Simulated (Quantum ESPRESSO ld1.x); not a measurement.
Values are calculated unless marked as measured or tabulated.
The aim is neutral francium in [Rn] 7s1. This ld1.x (Quantum ESPRESSO 7.5) run was made with `OMP_NUM_THREADS=1 ld1.x < ld1.in > ld1.out`. Can the result be used? Name any fault.

```
 &input
    zed=87.0,
    iswitch=1,
    rel=1,
    lsd=1,
    dft='HF',
    config='[Rn] 7s1',
    verbosity='high',
    prefix='ld1',
    max_out_wfc=37,
    file_charge='ld1.rho',
 /
```

Output (excerpt):

```
     Program LD1 v.7.5 starts

 %%%%%%%%%%%%%%%%%%%%%%%%%%%%%%%%%%%%%%%%%%%%%%%%%%%%%%%%%%%%%%%%%%%%%%%%%%%%%%
     Error in routine ld1_setup (1):
     HF not implemented yet
 %%%%%%%%%%%%%%%%%%%%%%%%%%%%%%%%%%%%%%%%%%%%%%%%%%%%%%%%%%%%%%%%%%%%%%%%%%%%%%

     stopping ...
```

Answer. No (refused). The line at issue: dft='HF'. The program stops in ld1_setup with "HF not implemented yet": ld1.x has no Hartree-Fock; KLI and OEP are its exact-exchange options. The sound input gives -24246.110 hartree.
